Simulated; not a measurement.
The input (input.yaml):

```yaml
crystal:
  periodic: [false, false, false]
  atoms:
    - { symbol: B, position_ang: [0.0, 0.0, 0.0] }
    - { symbol: O, position_ang: [0.0, 0.0, 1.76] }
    - { symbol: H, position_ang: [-0.9095, -0.2814, 2.0971] }
    - { symbol: O, position_ang: [1.2211, 0.0, -0.705] }
    - { symbol: H, position_ang: [1.5209, -0.9519, -0.8599] }
    - { symbol: Cl, position_ang: [-1.6108, 0.0, -0.93] }
    - { symbol: Br, position_ang: [0.1049, 2.2181, 0.7379] }
    - { symbol: H, position_ang: [0.0529, 1.119, 1.7348] }
basis:
  gaussian: { orbitals: def2-SVP }
hamiltonian:
  xc: cam_b3lyp
  dispersion: d4
relax:
  f_tol: 0.15
  max_steps: 25
  restrain:
    - { distance: [0, 6], at: 3.24, k: 30.0 }
    - { distance: [7, 1], at: 2.21, k: 30.0 }
    - { distance: [0, 1], at: 1.41, k: 30.0 }
    - { distance: [7, 6], at: 1.55, k: 30.0 }
output:
  orbitals: {}
```

Command:

```bash
$ dft run input.yaml --threads 4 --pin off --max-ram 5120MiB --backend cpu --events-out ev --progress --plain --runs-dir out
```

Hardware: 4 threads of Arm Neoverse V1 (shared host).

**Question.** Roughly how long does this run take, and how much memory?

**Answer.** 27 s, with a peak of 0.31 GiB, for 12 ionic steps.
